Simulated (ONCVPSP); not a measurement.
## PBE ONCV dataset for californium (Cf), fully relativistic all-electron reference.

ONCVPSP 4.0.1 input, shortened (lines: element, Z, core and valence counts, functional; n l f; lmax; l rc ep ncon nbas qcut; lloc lpopt rc5 dvloc0; l nproj debl; icmod fcfact rcfact), PBE, fully relativistic:

```
  Cf 98.00   13    4        4      upf
    1    0    2.00
    2    0    2.00
    2    1    6.00
    3    0    2.00
    3    1    6.00
    3    2   10.00
    4    0    2.00
    4    1    6.00
    4    2   10.00
    4    3   14.00
    5    0    2.00
    5    1    6.00
    5    2   10.00
    5    3   10.00
    6    0    2.00
    6    1    6.00
    7    0    0.50
    3
    0    1.85    0.00    3    6    5.00
    1    1.65    0.00    4    9    4.90
    2    1.70    0.04    4    8    6.20
    3    1.65    0.00    5   10   12.20
    3    5    1.65    0.00
    0    2    3.10
    1    2    2.90
    2    3    1.10
    3    0    2.00
    0    0.00    0.00
```

Open shells are filled in proportion to 2j + 1.

In the d channel the program set the typed energies aside and used 0.050, 1.150, 2.250 Ha (j = l + 1/2; the other j can differ).

Q: Does the generator finish with these settings?

A: Yes, a potential is produced.

Q: Estimate the cutoffs (Ha) at which the residual kinetic energy of the hardest occupied pseudo-wave falls to 1 and 0.1 mHa per electron.

A: 56 Ha and 99 Ha.

Q: Does the potential have ghost states?

A: Ghosts flagged at negative energy: s at -175.8 eV, d5/2 at -116.8 eV, d3/2 at -121.2 eV, p3/2 at -1.68 eV; GHOST(+) flagged for p1/2 at 91.2 eV, d5/2 at 293.2 eV, d3/2 at 304.6 eV. A true bound ghost makes a file unfit for plane-wave use.

Its largest configuration-test error is -9.9 meV (5f10 6s2 6p5 7s2). 1 of 4 tests not solved or not reliable.

Cost: the ONCVPSP run behind this took 11 s (wall time) on one thread (processor not recorded). Launch command: `oncvpspr.x < Cf.dat > Cf.out`.
